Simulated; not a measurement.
Program: an electronic-structure code.

input.yaml

```yaml
crystal:
  periodic: [false, false, false]
  atoms:
    - { symbol: W, position_ang: [-0.507463, -0.517022, 0.148965] }
    - { symbol: F, position_ang: [0.401978, 0.414673, 1.531196] }
    - { symbol: H, position_ang: [0.856226, -0.323225, -0.765264] }
    - { symbol: H, position_ang: [-0.303355, 0.833837, -0.781992] }
    - { symbol: H, position_ang: [-2.014411, 0.002834, -0.455603] }
    - { symbol: H, position_ang: [0.022931, -2.031818, -0.425818] }
    - { symbol: H, position_ang: [-0.651618, -0.679008, -1.525874] }
    - { symbol: H, position_ang: [2.496405, 2.609883, 2.641545] }
    - { symbol: H, position_ang: [2.003706, 2.090446, 2.380045] }
basis:
  gaussian: { orbitals: def2-SVP }
hamiltonian:
  xc: b3lyp
neb:
  order_check: false
  images: 0
  f_tol: 0.05
  max_iterations: 8
  climbing: true
  final_atoms:
    - { symbol: W, position_ang: [0.11662328, 0.11488352, -0.45436109] }
    - { symbol: F, position_ang: [0.39528606, 0.43832998, 2.25844558] }
    - { symbol: H, position_ang: [1.52493607, -0.54673015, 0.1869587] }
    - { symbol: H, position_ang: [-0.58132739, 1.52018382, 0.15413697] }
    - { symbol: H, position_ang: [-1.35827471, -0.09061476, 0.32445132] }
    - { symbol: H, position_ang: [-0.07429584, -1.35210727, 0.3430166] }
    - { symbol: H, position_ang: [0.00261393, -0.02756249, -2.18163883] }
    - { symbol: H, position_ang: [1.24083274, 1.26732137, 0.07529855] }
    - { symbol: H, position_ang: [1.03800486, 1.07689598, 2.0408922] }
  initial_path:
    images:
      - { positions_ang: [[-0.507463, -0.517022, 0.148965], [0.401978, 0.414673, 1.531196], [0.856226, -0.323225, -0.765264], [-0.303355, 0.833837, -0.781992], [-2.014411, 0.002834, -0.455603], [0.022931, -2.031818, -0.425818], [-0.651618, -0.679008, -1.525874], [2.496405, 2.609883, 2.641545], [2.003706, 2.090446, 2.380045]] }
      - { positions_ang: [[-0.01793124, -0.01957505, 0.03534725], [0.11835744, 0.13043546, 2.2259915], [1.69876228, -0.02371949, -0.07117127], [-0.02106755, 1.69641679, -0.08196498], [-1.73462475, -0.01543061, 0.14186577], [-0.01479492, -1.73556689, 0.15265948], [-0.1244842, -0.13685599, -1.67733826], [1.34395694, 1.40033852, 0.4931067], [1.05622499, 1.10455727, 1.52870383]] }
      - { positions_ang: [[0.11662328, 0.11488352, -0.45436109], [0.39528606, 0.43832998, 2.25844558], [1.52493607, -0.54673015, 0.1869587], [-0.58132739, 1.52018382, 0.15413697], [-1.35827471, -0.09061476, 0.32445132], [-0.07429584, -1.35210727, 0.3430166], [0.00261393, -0.02756249, -2.18163883], [1.24083274, 1.26732137, 0.07529855], [1.03800486, 1.07689598, 2.0408922]] }
```

Run as:

```bash
$ dft run input.yaml --threads 2 --pin off --max-ram 3072MiB --backend cpu --events-out ev --progress --plain --runs-dir out
```

What happens when this is run?

The input was rejected before any iteration.

```
Error: 2 input errors — fix all and re-run
  1. invalid value for `neb.images`: must be ≥ 1; got 0
  2. invalid value for `neb.initial_path`: its number of entries is 3 where neb.images is 0 — a listed band holds both endpoints and every movable image in path order, neb.images + 2 = 2 entries, and is never re-spaced: set neb.images to 1, or list 2 entries
```

Timing: the B3LYP/def2-SVP path search behind this (9 atoms in its input) lasted 0.02 s of wall time on 2 threads of Arm Neoverse V2. The host was shared with other jobs. The program was a development build.
